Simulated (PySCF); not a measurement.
SMILES N[CH2][SnH3], CH7NSn: shieldings with and without spin–orbit coupling

Numbering as in the mapped SMILES `[NH2:1][CH2:2][SnH3:3]`. Each H is labelled by its parent atom.

Level of theory for the GIAO shieldings: PBE0/pcJ-1 (dyall-v2z on Sn), isolated molecule, Gaussian nuclear model, PBE0-D3(BJ)/def2-SVP geometry (PySCF 2.14 with density-fitted X2C routines).

Equivalent atoms are averaged.

Isotropic shieldings, without relativity:
```json
{"atoms": "Sn3", "σ (ppm)": "2984"}
{"atoms": "N1", "σ (ppm)": "232.6"}
{"atoms": "C2", "σ (ppm)": "158.4"}
{"atoms": "H(N1)", "σ (ppm)": "31.32"}
{"atoms": "H(C2)", "σ (ppm)": "28.47"}
{"atoms": "H(Sn3)", "σ (ppm)": "27.47"}
```

Problem. Give the shieldings of the two-component calculation and the changes.

Solution. 
```tsv
atoms	place against the nearest atom past Zn	scalar change	spin change	σ, full (ppm)
Sn3	itself	-6	+828	3806
N1	2 bonds away	-2.3	+2.8	233.1
C2	bonded	-5.4	+3.7	156.7
H(N1)	3 bonds away	-0.15	+0.05	31.22
H(C2)	2 bonds away	-0.14	-0.20	28.13
H(Sn3)	bonded	-0.39	-0.23	26.85
```

Scalar change: spin-free X2C less non-relativistic. Spin change: spin–orbit X2C less spin-free X2C; at a heavy nucleus it also holds the spin-dependent field terms, which shield all compounds of the element alike (a few ppm at F already). Among H and C the largest spin change is at C2 (bonded): shielded by 3.7 ppm, so its chemical shift falls against a spin-free estimate.

Problem. How much does spin–orbit coupling lower the total energy, and what happens to the HOMO–LUMO gap?

Solution. With screened-nuclear spin–orbit coupling the energy falls by 22.8 eV, nearly all of it in the cores of the heavy atoms; the gap goes from 6.78 to 6.77 eV.

Time and hardware: 3 timed runs behind this (PBE0/pcJ-1 Sn:dyall-v2z NMR shielding; inputs of 10 atoms) needed 32 to 98 s of wall time each, on one thread of Intel Xeon Platinum 8488C. The hosts were shared with other jobs, which can slow a run.
